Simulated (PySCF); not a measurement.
Molecule: SMILES CC[C@H]([SeH])C#N, C4H7NSe.

Geometry (Å), atoms numbered from 1 in this order:
```xyz
13

C    -1.439   -0.924   -0.273
C    -0.491   -0.072    0.556
C     0.500    0.696   -0.319
Se    1.798   -0.509   -1.273
C     1.278    1.628    0.445
N     1.911    2.342    1.077
H    -2.097   -1.494    0.377
H    -0.878   -1.622   -0.892
H    -2.050   -0.301   -0.923
H     0.059   -0.701    1.261
H    -1.062    0.657    1.140
H    -0.015    1.223   -1.130
H     2.481   -0.922   -0.064
```

Frames of a GFN2-xTB Langevin trajectory at 300 K; GIAO PBE0/pcSseg-1 shieldings in PySCF 2.14.0 with density-fitted response routines, gas phase, non-relativistic; equivalent atoms averaged within each frame.

Referencing at the same level of theory: TMS for ¹³C (186.93 ppm) and ¹H (31.72 ppm); Me2Se for ⁷⁷Se (1758.31 ppm); ¹⁵N (267.73 ppm) against NH3. The references are static minima.

**Question.** How do the shifts (ppm) fluctuate along the trajectory?

**Answer.** 
| time (fs) | C5 | C2 | C3 | C1 | Se4 | N6 | H13 | H11 | H10 | H7/H8/H9 |
| --- | --- | --- | --- | --- | --- | --- | --- | --- | --- | --- |
| optimised geometry | 125.3 | 35.7 | 32.6 | 14.5 | 186 | 305.5 | 2.77 | 2.27 | 1.52 | 1.34 |
| 250 | 122.5 | 38.1 | 29.5 | 15.2 | 277 | 309.6 | 2.95 | 2.66 | 2.12 | 1.66 |
| 425 | 121.2 | 37.6 | 27.7 | 14.9 | 157 | 303.3 | 2.71 | 1.79 | 2.66 | 1.36 |
| 625 | 127.6 | 37.1 | 44.1 | 11.9 | 445 | 324.3 | 4.64 | 2.94 | 3.03 | 0.84 |
| 800 | 122.6 | 33.0 | 35.2 | 14.4 | 342 | 308.6 | 4.04 | 2.96 | 1.40 | 1.27 |
| 1000 | 122.4 | 38.4 | 44.9 | 12.5 | 193 | 303.5 | 2.67 | 3.02 | 2.31 | 0.98 |
| mean of frames | 123.2 | 36.8 | 36.3 | 13.8 | 283 | 309.9 | 3.40 | 2.67 | 2.31 | 1.22 |
| standard deviation | 2.5 | 2.2 | 8.0 | 1.5 | 116 | 8.6 | 0.89 | 0.52 | 0.62 | 0.32 |

5 frames give an uncertainty of the mean of about the standard deviation over 2.2 at best, since frames this close in time may not be independent; classical motion lacks zero-point vibration, and the reference would need the same averaging.

Timing: 5 timed runs behind this (PBE0/pcSseg-1 NMR shielding; inputs of 13 atoms) took 15 to 25 s of wall time each (median 19 s), on one thread of Arm Neoverse V1 or Arm Neoverse V2. The hosts were shared with other jobs.
